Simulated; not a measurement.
Candidate structures and what became of them. ReO2Cl3. Multiplicity 1 throughout.

Level of theory: PBE0-D3(BJ)/def2-TZVP with def2 ECPs, restricted.

```json
[
 {"": "A", "start": "trigonal bipyramidal, trans O/O", "first stationary point": "saddle of order 2 (D3h; trigonal bipyramidal, trans O/O; against the end: Cl–Re 2.23 against 2.29/2.31 Å; O–Re 1.74 against 1.68 Å; sorted bond angles differing by up to 70°)", "final structure": "same bonds, distorted trigonal bipyramidal, trans Cl/Cl", "point group": "C2v", "ΔE (kcal/mol)": "0.0"},
 {"": "B", "start": "trigonal bipyramidal, trans Cl/Cl", "first stationary point": "minimum", "final structure": "same bonds, distorted trigonal bipyramidal, trans Cl/Cl", "point group": "C2v", "ΔE (kcal/mol)": "0.0"},
 {"": "C", "start": "pentagonal planar", "first stationary point": "first-order saddle (C2v; still planar, a distorted pentagon, with a short O···O contact of 1.41 Å; against the end: Cl–Re 2.25/2.28 against 2.19/2.25 Å; sorted bond angles differing by up to 59°; Cl–Re–O–O torsions 0/180° against 44/107/147°)", "final structure": "formed O–O, centre five-coordinate with largest angles of 128° and 128°, with a short O···O contact of 1.43 Å (bonds: 3 Cl–Re, 1 O–O, 2 O–Re)", "point group": "Cs", "ΔE (kcal/mol)": "80.4"},
 {"": "D", "start": "square pyramidal, O at the apex, trans Cl/Cl, Cl/O", "first stationary point": "minimum", "final structure": "same bonds, distorted trigonal bipyramidal, trans Cl/Cl", "point group": "C2v", "ΔE (kcal/mol)": "0.0"},
 {"": "E", "start": "square pyramidal, Cl at the apex, trans Cl/O, Cl/O", "first stationary point": "first-order saddle (Cs; square pyramidal, Cl at the apex; against the end: Cl–Re 2.20/2.34 against 2.29/2.31 Å; sorted bond angles differing by up to 60°)", "final structure": "same bonds, distorted trigonal bipyramidal, trans Cl/Cl", "point group": "C2v", "ΔE (kcal/mol)": "0.0"},
 {"": "F", "start": "pentagonal planar", "first stationary point": "first-order saddle (C2v; still planar, a distorted pentagon, with a short O···O contact of 1.41 Å; against the end: Cl–Re 2.25/2.28 against 2.19/2.25 Å; sorted bond angles differing by up to 59°; Cl–Re–O–O torsions 0/180° against 44/107/147°)", "final structure": "formed O–O, centre five-coordinate with largest angles of 128° and 128°, with a short O···O contact of 1.43 Å (bonds: 3 Cl–Re, 1 O–O, 2 O–Re)", "point group": "Cs", "ΔE (kcal/mol)": "80.4"}
]
```

A symmetric start tends to keep its symmetry and may stop on a saddle point; such points were followed down their imaginary modes. ΔE is the electronic energy of the final structure above the lowest one found. Bonds are judged by distance (1.2 times the sum of covalent radii, 1.32 for bridging hydrogen, 1.5 where pieces are held stiffly; atoms across a flat four-ring of two O, N, S or halogen bridges, and doubly bridged s-block atoms, are not joined). A few starts can't show that the lowest structure is among them.
Spin–orbit coupling is left out, which matters for heavy atoms.
